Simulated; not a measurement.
Reactions of CH4ClFGeO (`C[O][GeH]([F])[Cl]`).

Program: an electronic-structure code. Geometries: PBE0-D4/def2-TZVP. ΔE: electronic, gas phase. CBS: MP2 limit from def2 TZ/QZ plus the TZ coupled-cluster correction, frozen cores. This one scheme is used for every species. DFT in def2-TZVPP. For Ge, Se outer-core shells are correlated without core-valence functions, which leaves a few kJ/mol of doubt a bond. Scalar relativity is left out up to krypton. Each species was taken in one conformer, which may not be the lowest.

```
                                                                              reaction  CCSD(T)/CBS(def2) (kJ/mol)
                             `C[O][GeH]([F])[Cl]` + H₂S → `[F][GeH]([SH])[Cl]` + CH₃OH                          -8
                                     `C[O][GeH]([F])[Cl]` → `[CH3][Ge]([OH])([F])[Cl]`                        -117
     `C[O][GeH]([F])[Cl]` + `[SeH]C1O[SiH2]1` → `C[O][GeH]([F])[SeH]` + `ClC1O[SiH2]1`                           ?
                                           `C[O][GeH]([F])[Cl]` → `C[O][Ge][Cl]` + H–F                           ?
       `C[O][GeH]([F])[Cl]` + `CO[SiH2][GeH3]` → `[F][GeH]([Cl])[GeH3]` + `CO[SiH2]OC`                         -93
               `C[O][GeH]([F])[Cl]` + `CB(O)[SeH]` → `C[O][GeH]([Cl])[SeH]` + `CB(O)F`                         -90
                              `C[O][GeH]([F])[Cl]` + H₂S → `C[O][GeH]([SH])[Cl]` + H–F                           6
                              `C[O][GeH]([F])[Cl]` + H–F → `[F][GeH]([F])[Cl]` + CH₃OH                           ?
`C[O][GeH]([F])[Cl]` + `O[SiH2][SiH](O)S` → `[F][GeH]([SH])[Cl]` + `CO[SiH](O)[SiH2]O`                         -41
                          `C[O][GeH]([F])[Cl]` + `CCOC` → `[F][GeH2][Cl]` + `COC(C)OC`                          77
```

**Question.** Fill in the missing values. (An estimate is asked.)

**Answer.** The calculation gave: `C[O][GeH]([F])[Cl]` + `[SeH]C1O[SiH2]1` → `C[O][GeH]([F])[SeH]` + `ClC1O[SiH2]1`: +27.9 kJ/mol; `C[O][GeH]([F])[Cl]` → `C[O][Ge][Cl]` + H–F: +90.3 kJ/mol; `C[O][GeH]([F])[Cl]` + H–F → `[F][GeH]([F])[Cl]` + CH₃OH: -18.9 kJ/mol.

Largest T1 diagnostic: 0.015, for `C[O][Ge][Cl]`.

Wall-clock times of runs on species here (2 to 16 atoms): PBE0-D4/def2-TZVPP single point (23 runs), 0.15 to 12 s each on 2 to 4 threads, plus one NVIDIA H100 GPU for 2 of the runs; PBE0-D4/def2-TZVP vibrational analysis (17 runs), 1.2 s to 5.2 min each on 2 to 4 threads, plus one NVIDIA H100 GPU for 2 of the runs. They ran on various AMD EPYC, Arm Neoverse and Intel Xeon processors (where recorded). Some hosts and some GPUs were shared, and the program was a development build.
